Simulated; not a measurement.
Reactions of C2H6OSi2, SMILES `O=C1C[SiH]1[SiH3]`.

Program: an electronic-structure code. Geometries: PBE0-D4/def2-TZVP. ΔE: electronic, gas phase. CBS: MP2 limit from def2 TZ/QZ plus the TZ coupled-cluster correction, frozen cores. This one scheme is used for every species, atoms too. Functionals use def2-TZVPP. B3LYP here is the variant with VWN-RPA as its local correlation; programs differ in this. No spin–orbit coupling; open shells (•) take unrestricted orbitals. Spin–orbit coupling would lower the free atoms: a little for C, O, Si. One conformer a species, not always the lowest.

```
                                                                               reaction  B3LYP-D4 (kJ/mol)  HF/CBS(def2) (kJ/mol)  ωB97X-V (kJ/mol)  ωB97M-V (kJ/mol)  CCSD(T)/CBS(def2) (kJ/mol)
                                             `O=C1C[SiH]1[SiH3]` → `[SiH3]C1=CO[SiH2]1`               -154                   -199              -163              -169                        -171
                                         `O=C1C[SiH]1[SiH3]` → 2 C• + 6 H• + O• + 2 Si•               3900                   2778              3927              3909                        3896
        `O=C1C[SiH]1[SiH3]` + `[CH3][AlH][SH]` → `[CH3][AlH][S][SiH3]` + `O=C1C[SiH2]1`                -45                    -55               -47               -51                         -48
       `O=C1C[SiH]1[SiH3]` + `O[SiH2][SiH2]O` → `O[SiH2][SiH2]O[SiH3]` + `O=C1C[SiH2]1`                -91                   -120               -88               -91                         -89
                          `O=C1C[SiH]1[SiH3]` + `O[SiH3]` → `O=C1C[SiH]1[SiH2]O` + SiH₄                  3                      6                 4                 4                           6
                                       `O=C1C[SiH]1[SiH3]` + H₂ → `O=C1C[SiH2]1` + SiH₄                 -8                    -41               -11               -13                          -6
`O=C1C[SiH]1[SiH3]` + `C[O][Al]([OH])[OH]` → `C[O][Al]([OH])[O][SiH3]` + `O=C1C[SiH2]1`                -95                   -131               -94               -98                         -94
                                      `O=C1C[SiH]1[SiH3]` + H₂O → `O=C1C[SiH]1O` + SiH₄                -79                   -102               -79               -84                         -73
                                              `O=C1C[SiH]1[SiH3]` → `O[SiH]1C=C1[SiH3]`               -153                   -199              -157              -170                        -175
         `O=C1C[SiH]1[SiH3]` + `N=C[O][AlH2]` → `[AlH2][O]/C=N\[SiH3]` + `O=C1C[SiH2]1`                -33                    -50               -32               -37                         -30
```

Largest T1 diagnostic: 0.017, for `O=C1C[SiH]1[SiH3]`.

Wall-clock times of runs on species here (2 to 13 atoms): PBE0-D4/def2-TZVPP single point (18 runs), 0.05 to 5.5 s each on 2 to 4 threads, plus one NVIDIA H100 GPU for one of the runs; B97M-V/def2-TZVPP single point (13 runs), 0.15 to 14 s each on 2 to 4 threads, plus one NVIDIA H100 GPU for one of the runs; PBE0-D4/def2-TZVP relaxation (18 runs), 0.15 s to 3.7 min each on 2 to 4 threads, plus one NVIDIA H100 GPU for one of the runs; PBE0-D4/def2-TZVP vibrational analysis (13 runs), 0.15 s to 4 min each on 2 to 4 threads, plus one NVIDIA H100 GPU for one of the runs. They ran on various AMD EPYC, Arm Neoverse and Intel Xeon processors (where recorded). Some hosts and some GPUs were shared with other jobs. The program was a development build.
